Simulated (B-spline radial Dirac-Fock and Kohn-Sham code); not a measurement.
**Magnetic form factor of the 5f shell of Cf⁸⁺**

System: Cf⁸⁺ in the configuration [Rn] 5f4.

Input of the calculation (task.json; shells as n, l, electrons):

```json
{"items": [{
  "Z": 98,
  "q": 8,
  "cfg": [[1, 0, 2], [2, 0, 2], [2, 1, 6], [3, 0, 2], [3, 1, 6], [3, 2, 10], [4, 0, 2], [4, 1, 6], [4, 2, 10], [4, 3, 14], [5, 0, 2], [5, 1, 6], [5, 2, 10], [5, 3, 4], [6, 0, 2], [6, 1, 6]],
  "A": 251,
  "rrms": 5.8435,
  "do": ["scatter"],
  "s": [0.0, 0.05, 0.1, 0.15, 0.2, 0.25, 0.3, 0.35, 0.4, 0.45, 0.5, 0.6, 0.7, 0.8, 0.9, 1.0, 1.1, 1.2, 1.4, 1.6, 1.8, 2.0, 2.5, 3.0, 3.5, 4.0, 5.0, 6.0],
  "pz": [0, 0.1, 0.2, 0.3, 0.4, 0.5, 0.6, 0.8, 1.0, 1.2, 1.4, 1.6, 1.8, 2.0, 2.5, 3.0, 4.0, 5.0, 7.0, 10.0, 15.0, 20.0, 30.0, 40.0, 60.0, 100.0],
  "hv_scatter": [1000, 5000, 8047.8, 17479.3, 20000, 30000, 100000, 1000000]
}]}
```

Run with: `python xray_run.py task.json out`

Level of theory: relativistic Hartree-Fock (Dirac-Fock) wave functions, averaged over the configuration; an atomic code on a B-spline grid. ⟨j_K⟩ is the integral of the 5f radial density with the spherical Bessel function j_K(4πsr), s = sin θ/λ.

Hund's rules give S = 2, L = 6, J = 4 for 5f4, so g = 0.600, and the dipole approximation is F = ⟨j0⟩ + C₂⟨j2⟩ with C₂ = (2 − g)/g = 2.333.

```tsv
s (Å⁻¹)	⟨j0⟩	⟨j2⟩	⟨j4⟩	⟨j6⟩	F (dipole)
0	1.0000	0.0000	0.0000	0.0000	1.0000
0.05	0.9806	0.0077	0.0000	0.0000	0.9986
0.1	0.9246	0.0297	0.0004	0.0000	0.9938
0.15	0.8381	0.0624	0.0017	0.0000	0.9837
0.2	0.7298	0.1011	0.0049	0.0002	0.9658
0.25	0.6099	0.1406	0.0108	0.0005	0.9379
0.3	0.4880	0.1759	0.0196	0.0014	0.8985
0.35	0.3723	0.2037	0.0312	0.0030	0.8475
0.4	0.2688	0.2217	0.0449	0.0056	0.7861
0.45	0.1811	0.2294	0.0598	0.0093	0.7164
0.5	0.1106	0.2274	0.0747	0.0142	0.6413
0.6	0.0188	0.2008	0.1003	0.0269	0.4873
0.7	-0.0206	0.1568	0.1159	0.0417	0.3454
0.8	-0.0267	0.1095	0.1197	0.0558	0.2287
0.9	-0.0161	0.0677	0.1132	0.0668	0.1418
1	-0.0002	0.0356	0.0997	0.0735	0.0829
1.1	0.0147	0.0138	0.0825	0.0756	0.0470
1.2	0.0257	0.0011	0.0644	0.0736	0.0282
1.4	0.0343	-0.0057	0.0328	0.0613	0.0209
1.6	0.0303	-0.0003	0.0120	0.0442	0.0296
```

Radial moments of the shell: ⟨r²⟩ = 1.062, ⟨r⁴⟩ = 1.832, ⟨r⁶⟩ = 4.773 in powers of bohr.
